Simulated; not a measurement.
Reactions of H₆O₄SSi₂, SMILES `O[SiH2]S[Si](O)(O)O`.

Program: an electronic-structure code. Geometries: PBE0-D4/def2-TZVP. ΔE: electronic, gas phase. CBS: MP2 limit from def2 TZ/QZ plus the TZ coupled-cluster correction, frozen cores. This one scheme is used for every species. DFT in def2-TZVPP. B3LYP here is the variant with VWN-RPA as its local correlation; programs differ in this. No spin–orbit coupling; open shells (•) take unrestricted orbitals. def2 core potentials past Kr. For Ge, In outer-core shells are correlated without core-valence functions, which leaves a few kJ/mol of doubt a bond. Scalar relativity is left out up to krypton. Each species was taken in one conformer, which may not be the lowest. Close contacts that the SMILES don't draw, and that count in the energies: O···In 2.38 Å in `[CH3][In]([F])[O][Si](O)(O)O`.

```
                                                                                  reaction  MP2/CBS(def2) (eV)  B3LYP-D4 (eV)  ωB97X-V (eV)  r2SCAN-D4 (eV)  CCSD(T)/CBS(def2) (eV)
                                    `O[SiH2]S[Si](O)(O)O` + H₂ → `O[SiH2]S[SiH](O)O` + H₂O                1.03           1.03          1.02            1.09                    0.99
                                         `O[SiH2]S[Si](O)(O)O` → `O[Si](O)(O)S` + `O[SiH]`                2.98           2.69          2.83            2.96                    2.75
                                    `O[SiH2]S[Si](O)(O)O` + H₂ → `O[SiH](O)O` + `O[SiH2]S`                0.69           0.61          0.58            0.69                    0.59
`O[SiH2]S[Si](O)(O)O` + `[CH3][In]([OH])[F]` → `[CH3][In]([F])[O][Si](O)(O)O` + `O[SiH2]S`               -0.98          -0.87         -0.98           -0.95                   -1.04
                `O[SiH2]S[Si](O)(O)O` + `[SH][GeH3]` → `O[SiH2][S][GeH3]` + `O[Si](O)(O)S`                0.06           0.11          0.09            0.11                    0.07
                               `O[SiH2]S[Si](O)(O)O` + `BO` → `BO[Si](O)(O)O` + `O[SiH2]S`               -0.26          -0.30         -0.29           -0.25                   -0.32
                                      `O[SiH2]S[Si](O)(O)O` → `O[SiH2][S]`• + `O[Si](O)O`•                4.63           4.19          4.41            4.21                    4.44
                   `O[SiH2]S[Si](O)(O)O` + `O[SiH2]F` → `O[Si](O)(O)O[SiH2]F` + `O[SiH2]S`               -0.55          -0.62         -0.60           -0.55                   -0.62
            `O[SiH2]S[Si](O)(O)O` + `C[NH][GeH3]` → `C[N]([GeH3])[SiH2]O` + `O[Si](O)(O)S`                0.04           0.05          0.05            0.12                    0.02
                              `O[SiH2]S[Si](O)(O)O` + H₂O → orthosilicic acid + `O[SiH2]S`               -0.37          -0.43         -0.45           -0.42                   -0.43
```

Largest T1 diagnostic: 0.016, for `O[SiH]`.

Wall-clock times of runs on species here (2 to 14 atoms): PBE0-D4/def2-TZVPP single point (21 runs), 0.05 to 20 s each on 2 to 4 threads, plus one NVIDIA H100 GPU for 5 of the runs; r2SCAN-D4/def2-TZVPP single point (21 runs), 0.2 to 14 s each on 2 to 4 threads, plus one NVIDIA H100 GPU for 5 of the runs; CCSD(T)/def2-TZVPP single point (21 runs), 0.1 s to 4.6 min each on 2 to 4 threads, plus one NVIDIA H100 GPU for 6 of the runs; PBE0-D4/def2-TZVP vibrational analysis (16 runs), 0.15 s to 4.1 min each on 2 to 4 threads, plus one NVIDIA H100 GPU for one of the runs. They ran on various AMD EPYC and Arm Neoverse processors (where recorded). Some hosts and some GPUs were shared, and the program was a development build.
